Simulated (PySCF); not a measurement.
C₂H₅FO₂Si, SMILES FC1([SiH3])OCO1. Heavy atoms are numbered as in [F:1][C:2]1([SiH3:3])[O:4][CH2:5][O:6]1. Hydrogens are named by the atom that carries them.

Geometry: PBE0-D3(BJ)/def2-SVP. This is a generated structure with no PubChem entry under its InChIKey; it may be hypothetical.

The numbers are results of PySCF with M06-2X/def2-TZVP, not measurements.

ESP charges are fitted to the potential on shells at 1.4 to 2.0 van der Waals radii. Atomic charges (e), one atom of each kind:

```json
[
 {"atom": "F1", "ESP fit": "-0.24", "Löwdin": "0.15"},
 {"atom": "C2", "ESP fit": "0.62", "Löwdin": "-0.68"},
 {"atom": "Si3 (SiH3)", "ESP fit": "0.07", "Löwdin": "0.34"},
 {"atom": "O4", "ESP fit": "-0.44", "Löwdin": "0.18"},
 {"atom": "C5 (CH2)", "ESP fit": "0.34", "Löwdin": "-0.33"},
 {"atom": "H on Si3", "ESP fit": "-0.01", "Löwdin": "-0.03"},
 {"atom": "H on C5", "ESP fit": "0.05", "Löwdin": "0.11"}
]
```

Computed Mayer and Wiberg (Löwdin basis) orders of the bonds:
| bond | Mayer | Wiberg |
|---|---|---|
| F1–C2 | 1.05 | 1.71 |
| C2–Si3 | 0.95 | 1.03 |
| C2–O4 | 1.00 | 1.47 |
| O4–C5 | 0.98 | 1.43 |
| C2–O6 | 1.00 | 1.47 |
| C5–O6 | 0.98 | 1.43 |
